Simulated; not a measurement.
Species: Th. Configuration: [Hg] 6p4 6d2 7s2 7p2 (not the ground configuration). Method: scalar-relativistic Kohn-Sham, PBEsol, spin-polarised, spherical densities, point nucleus; open shells are filled with parallel spins first (spin-orbit coupling, left out, can overturn this in heavy ions); computed with a radial shooting solver on a logarithmic mesh with Libxc functionals.

Local quantities along the radius. ELF = 1/(1 + alpha^2) is the electron localisation function; alpha = (tau - tau_W)/tau_unif compares the Pauli kinetic energy density with that of the uniform gas (summed over spins); -r V(r) is the screened charge that the Kohn-Sham potential of spin up presents (atomic units); 4 pi r^2 rho is in e/bohr; r v_xc is r times the local exchange-correlation potential of spin up (hartree bohr). tau is taken from the large components.

r (bohr)    ELF    alpha  -r V(r)  4 pi r^2 rho   r v_xc
0.001485  0.999  0.02559    89.09         32.97  -0.1797
0.002062  0.999  0.03188    88.72         48.59  -0.2194
0.002862  0.998  0.04264    88.22         68.74  -0.2677
0.003973  0.996  0.06261    87.53         91.89  -0.3233
0.005471  0.990   0.1023    86.62         113.3  -0.3811
0.007595  0.963   0.1956    85.40         127.3  -0.4374
0.01054   0.843   0.4323    83.78         127.3  -0.4821
0.01464   0.517   0.9669    81.68         117.1  -0.5119
0.02016   0.334    1.411    79.05         115.3  -0.5524
0.02798   0.510   0.9792    75.69         139.9  -0.6730
0.03884   0.733   0.6033    71.51         172.3  -0.8211
0.05392   0.638   0.7527    66.41         165.2  -0.8940
0.07426   0.356    1.345    60.51         139.2  -0.9107
0.1031    0.563   0.8813    53.67         158.7   -1.097
0.1431    0.684   0.6796    46.11         156.5   -1.230
0.1986    0.312    1.483    38.08         104.3   -1.148
0.2736    0.592   0.8305    30.28         115.6   -1.383
0.3798    0.671   0.7002    22.86         97.39   -1.469
0.5272    0.318    1.463    16.72         46.19   -1.242
0.7318    0.621   0.7818    11.92         34.73   -1.330
1.016     0.507   0.9867    8.149         19.64   -1.221
1.399     0.399    1.228    5.595         9.381   -1.130
1.942     0.464    1.075    3.792         4.954   -1.121
2.696     0.264    1.671    2.423         2.479   -1.003
3.743     0.572   0.8643    1.587         1.613   -1.016
5.154     0.666   0.7080    1.072        0.7246  -0.9241
7.155     0.340    1.392   0.5680        0.1446  -0.5484
9.932     0.035    5.252   0.3767       0.01209  -0.3756
13.79     0.000    45.23   0.1545     0.0003161  -0.1545

On this mesh the ELF has minima near r = 0.020, 0.074, 0.20, 0.53, 1.2, 2.7 bohr, which separate the shells, and maxima near 0.046 (0.73), 0.12 (0.69), 0.32 (0.71), 0.86 (0.65), 1.7 (0.50), 4.4 (0.67).

The run behind this needed 0.38 s (wall time) on one thread of Arm Neoverse V2. The host was shared with other jobs, which can slow a run.
